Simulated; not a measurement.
CH9NOSi2 can be A, `OC([SiH3])N[SiH3]`, or B, `CN([SiH3])[SiH2]O`.

Gas-phase electronic energies from the program, PBE0-D4/def2-TZVP geometries. CBS: MP2 limit from def2 TZ/QZ plus the TZ coupled-cluster correction, frozen cores. DFT in def2-TZVPP. B3LYP here is the variant with VWN-RPA as its local correlation; programs differ in this. Each species was taken in one conformer, which may not be the lowest.

A:

```xyz
14

O     0.7299    1.8789    0.5684
C     0.5545    0.5542    0.1064
Si    0.9489    0.5629   -1.7577
N    -0.7688    0.0556    0.3738
Si   -1.1011   -1.4252    1.1887
H     0.4086    1.9120    1.4767
H     1.2589   -0.1234    0.6163
H     0.9657   -0.8469   -2.2302
H     2.2552    1.2027   -2.0568
H    -0.1473    1.2952   -2.4476
H    -1.4934    0.4929   -0.1766
H    -0.2628   -1.4756    2.4163
H    -0.8011   -2.6525    0.3964
H    -2.5473   -1.4308    1.5258
```

B:

```xyz
14

C    -0.853   -0.738    1.088
N     0.130   -0.054    0.252
Si    0.780    1.416    0.893
Si    0.419   -0.620   -1.345
O    -0.611   -0.065   -2.506
H    -1.028   -1.754    0.724
H    -1.818   -0.217    1.109
H    -0.498   -0.823    2.121
H     1.436    1.147    2.203
H     1.763    1.957   -0.077
H    -0.287    2.427    1.137
H     1.748   -0.139   -1.776
H     0.314   -2.104   -1.281
H    -1.494   -0.434   -2.542
```

Question: Which isomer does CCSD(T)/CBS put lower? Give the gap. (An estimate is asked.)

Answer: the program gave: B, by 58.1 kcal/mol.

Question: Give E(B) − E(A) in kcal/mol with HF/def2-TZVPP, B3LYP, B3LYP-D4, r2SCAN-D4, MP2/def2-TZVPP, PBE0-D4, B2PLYP. (An estimate is asked.)

Answer: The calculation gave: HF/def2-TZVPP -59.4, B3LYP -55.5, B3LYP-D4 -56.0, r2SCAN-D4 -56.2, MP2/def2-TZVPP -60.0, PBE0-D4 -54.3, B2PLYP -57.5. None reverses the order clearly.

Largest T1 diagnostic: 0.012.

From PBE to PBE0 (25 % exact exchange), in def2-TZVPP and without D4, E(B) − E(A) moves by −2.3 kcal/mol.

Wall times of runs on species here (14 atoms): PBE0-D4/def2-TZVPP single point (2 runs), 4.7 to 10 s each on 2 to 4 threads, plus one NVIDIA H100 GPU for one of the runs; CCSD(T)/def2-TZVPP single point (2 runs), 11 s to 16 min each on 2 to 4 threads, plus one NVIDIA H100 GPU for one of the runs. They ran on AMD EPYC 7R13 or Arm Neoverse V1. The hosts and some GPUs were shared, and the program was a development build.
